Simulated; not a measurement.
Species: Rn70+. Configuration: [Ne] 3s2 3p4.

Calculated with a radial shooting solver on a logarithmic mesh with Libxc functionals: scalar-relativistic Kohn-Sham, SCAN, spin-polarised, spherical densities, finite nucleus; open shells are filled with parallel spins first (spin-orbit coupling, left out, can overturn this in heavy ions); meta-GGA in the generalised Kohn-Sham scheme; Fermi nuclear charge, rms radius 5.6915 fm.

Energy parts (Ry):
total: -35141.7878
kinetic: 41740.8755
electron-nucleus: -79582.2117
Hartree: 3104.6439
exchange-correlation: -405.0954

Orbitals (lengths in bohr, moments of r in powers of bohr; r(max) is where P^2 peaks):
orbital  occ.  eigenvalue (Ry)    r(max)       <r^4>  <1/r>      <r>
1s up       1        -7698.804  0.009124   2.781e-07  109.3  0.01504
1s down     1        -7698.085  0.009124   2.781e-07  109.3  0.01504
2s up       1        -1753.896   0.05314  0.00003743  25.99  0.06263
2s down     1        -1753.415   0.05316  0.00003737  25.99  0.06262
2p up       3        -1555.023   0.04460  0.00003158  22.40  0.05727
2p down     3        -1554.269   0.04463  0.00003153  22.40  0.05727
3s up       1        -699.4327    0.1445    0.001037  10.33   0.1526
3s down     1        -696.9125    0.1445    0.001042  10.32   0.1528
3p up       3        -641.3417    0.1439    0.001094  9.309   0.1524
3p down     1        -638.8495    0.1438    0.001099  9.302   0.1525

The highest occupied level is 3p down at -8692.0 eV. Spin moment in Bohr magnetons: 2. The spin density at the nucleus is 165.0 e/bohr^3 (1s -149.0, 2s 139.2, 3s 174.9).

Timing: the run behind this took 0.12 s (wall time) on one thread (processor not recorded).
